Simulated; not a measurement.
Numerical settings for the radium ion Ra79+, [He] 2s2 2p5. Calculated with a radial shooting solver on a logarithmic mesh with Libxc functionals: Dirac Kohn-Sham, BLYP, spin-unpolarised, spherical densities, point nucleus; open shells are shared between the two j in proportion to 2j + 1. The defaults (mesh step 0.008 in ln r, mesh end at 40 bohr or more with all orbitals vanishing there, Anderson mixing 0.5 over 9 steps, residual threshold near 1e-9 with the energy settled to 1e-9 hartree or 1e-11 of itself, here a cap of 66 iterations) give E = -15515.4623 hartree and 2p3/2 at -23171 eV in 13 iterations. Run on one thread of a shared host, so times are rough (Arm Neoverse N1): 0.06 s of CPU time, 0.06 s wall, 13 iterations on 2476 mesh points. Changes against that run (0 stands for a change within the tolerance of the run):

setting	iterations	converged	E (mhartree)	e(2p3/2) (meV)	CPU (s)
mesh step in ln r 0.005	13	yes	0	0	0.08
mesh step in ln r 0.05	13	yes	+0.00589	-0.0074	0.02
mesh step in ln r 0.003	13	yes	0	0	0.13
mesh end (bohr) 12	13	yes	0	0	0.06
mesh end (bohr) 400	13	yes	0	0	0.06
residual threshold 1e-13	17	yes	0	0	0.07
residual threshold 1e-05	7	yes	0	+0.23	0.04
mixing 0.01	19	yes	0	0	0.08
linear mixing, mixing 0.8	16	yes	0	0	0.06
linear mixing, mixing 0.05	66	no	+12.4	-9.18e+04	0.22
mixing history 2	20	yes	0	0	0.07
iteration cap 5	5	no	0	+38.1	0.02

No run marked as converged misses the energy by more than 1 mhartree. A mesh that ends early acts as a hard wall.
